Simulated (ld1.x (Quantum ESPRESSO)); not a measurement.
## polonium (Po): what ld1.x (Quantum ESPRESSO) 7.5 does with a changed input

Command:

```bash
ld1.x < Po.in > Po.out
```

Input:

```
&input
   title='Po', zed=84., rel=1, dft='PZ', iswitch=3,
   config='[Xe] 4f14 5d10 6s2 6p4',
   nld=2, rlderiv=2.00, eminld=-3.0, emaxld=5.0, deld=0.02
 /
 &inputp
   pseudotype=2, tm=.true., lloc=1,
   nlcc=.true.,
   file_pseudopw='Po.UPF', file_wfcaegen='ae.wfc', file_wfcncgen='nc.wfc', file_beta='beta', file_chi='chi'
 /
2
6S  1  0   2.00   0.00  1.65  1.65  0.0
6P  2  2   4.00   0.00  1.85  1.85  0.0
 &test
   configts(1)='6s2 6p4'
 /
```

This is an input that runs to its end, with one change: angular momentum of 6P typed wrongly. The unchanged file is no sound one. Note: ghost state, extra bound levels that the all-electron valence spectrum of the same l lacks: s at -33.4 eV. A true bound ghost makes a file unfit for plane-wave use.

Problem. How does the run end?

Solution. The program refuses the input: "read_psconfig: ps-label wrong?".

```
Program LD1 v.7.5

 %%%%%%%%%%%%%%%%%%%%%%%%%%%%%%%%%%%%%%%%%%%%%%%%%%%%%%%%%%%%%%%%%%%%%%%%%%%%%%
     Error in routine read_psconfig (2):
     ps-label wrong?
 %%%%%%%%%%%%%%%%%%%%%%%%%%%%%%%%%%%%%%%%%%%%%%%%%%%%%%%%%%%%%%%%%%%%%%%%%%%%%%

     stopping ...
```
